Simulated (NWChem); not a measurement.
```json
[
 {"": "A", "SMILES": "C[SiH2]F", "formula": "CH5FSi", "geometry optimised at": "PBE0/def2-SVP"},
 {"": "B", "SMILES": "[CH3][GeH2][F]", "formula": "CH5FGe", "geometry optimised at": "PBE0/def2-SVP"},
 {"": "C", "SMILES": "[OH][Al]([F])[F]", "formula": "AlHOF2", "geometry optimised at": "PBE0/def2-SVP"},
 {"": "D", "SMILES": "[CH3][SnH2][F]", "formula": "CH5FSn", "geometry optimised at": "PBE0/def2-SVP"}
]
```

### Question
Rank by static isotropic polarisability, lowest first, as NWChem gives it at B3LYP/def2-SVPD; def2 core potentials past Kr. Flexible species stand in one conformer each, which need not be the lowest.

### Answer
C (25.8 bohr³), A (40.4 bohr³), B (44.3 bohr³), D (53.5 bohr³)
